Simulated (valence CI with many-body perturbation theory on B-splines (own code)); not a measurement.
# Ds XLVIII: what the settings do

Calculated by valence CI with perturbative core correlation (CI+MBPT): three valence electrons over a frozen Dirac-Fock core [Kr] 4d10 4f14, radial functions for each j: 6 s, 6 p, 5 d, 3 f, 1 g, with the one-electron correlation potential Σ1, the two-electron term Σ2, the three-electron term Σ3, Breit, model QED; selected CI, second order for the rest, scaled by the run's own slope (own B-spline code, finite nucleus).

The last digits are not significant, and no measured levels were compared; by estimate large intervals hold to a few tenths of a per cent, small ones and those within an open d or f shell to about a per cent. The list stops below the first excitations out of the core. The start configuration was taken from a lighter ion of the sequence.

The reference run has the lowest level (5s^2 5p1/2) J=1/2 and an ionisation energy of 2182.70 eV. Its largest variational space holds 1664 state functions.

Levels are named by their leading jj configuration (3d3/2^4 stands for four electrons in 3d with j = 3/2), which in mixed levels can hold well under half, so a name can repeat and another be missing. Letters in brackets count levels of one name in rising energy.

Changed runs:
A. size limit of the variational space 10000 → 1500
B. averaging of valence orbitals over low configurations on → off; screening of Σ1 on → off
C. correlating orbitals by l 3 3 3 2 1 → 4 4 3 0 0
D. cutoff of virtual states (hartree) 24200 → 138.89 (bad on purpose)

Excitation energies of the reference run in cm⁻¹, and shifts in cm⁻¹:

```csv
Level,Reference,A,B,C,D
(5s 5p1/2^2) J=1/2,874711,0,-95,+91,+242
(5s^2 5p3/2) J=3/2,1956310,0,+1240,-2.6,-1152
(5s 5p1/2 5p3/2) J=3/2 [a],2733030,0,+1189,-321,-1013
(5s 5p1/2 5p3/2) J=5/2,2794440,0,+1168,+28,-952
(5s 5p1/2 5p3/2) J=3/2 [b],2867510,0,+1151,+236,-868
(5s 5p1/2 5p3/2) J=1/2,2872580,0,+1144,+165,-839
Ionisation energy (eV),2182.70,0,+0.38,-0.033,-0.45
```

No effect on these energies: A.

Timing: 5 timed runs behind this took 29 to 62 s of wall time each (median 56 s), on one thread of Arm Neoverse V2. The hosts were shared with other jobs, which can slow a run.
